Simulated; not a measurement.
Initial-state core-level shifts of the thorium ion Th2+ when its valence configuration changes from [Rn] 5f1 6d1. All-electron calculation, Dirac Kohn-Sham, PBE, spin-unpolarised, spherical densities, point nucleus; open shells are shared between the two j in proportion to 2j + 1. Program: a radial shooting solver on a logarithmic mesh with Libxc functionals. Shifts are changes of the shell-averaged eigenvalues in eV (positive: less bound).

| valence | 3s | 3p | 4s | 5d |
|---|---|---|---|---|
| 5f0.5 6d1 7s0.5 | -3.127 | -3.125 | -3.100 | -2.890 |
| 6d1 7s1 | -6.529 | -6.524 | -6.464 | -5.988 |
| 5f1.5 7s0.5 | +1.405 | +1.403 | +1.395 | +1.227 |
| 5f2 | +4.029 | +4.026 | +4.006 | +3.716 |
| 6d1 7p1 | -7.766 | -7.761 | -7.701 | -7.202 |
| 6d2 | -4.789 | -4.785 | -4.741 | -4.290 |
| 5f1 7s1 | -1.563 | -1.563 | -1.551 | -1.546 |
| 5f1 7p1 | -2.789 | -2.789 | -2.778 | -2.757 |
| 7s1 7p1 | -9.592 | -9.586 | -9.506 | -8.965 |

Time and hardware: 10 timed runs behind this needed 0.2 to 0.28 s of wall time each (median 0.23 s), on one thread (processor not recorded).
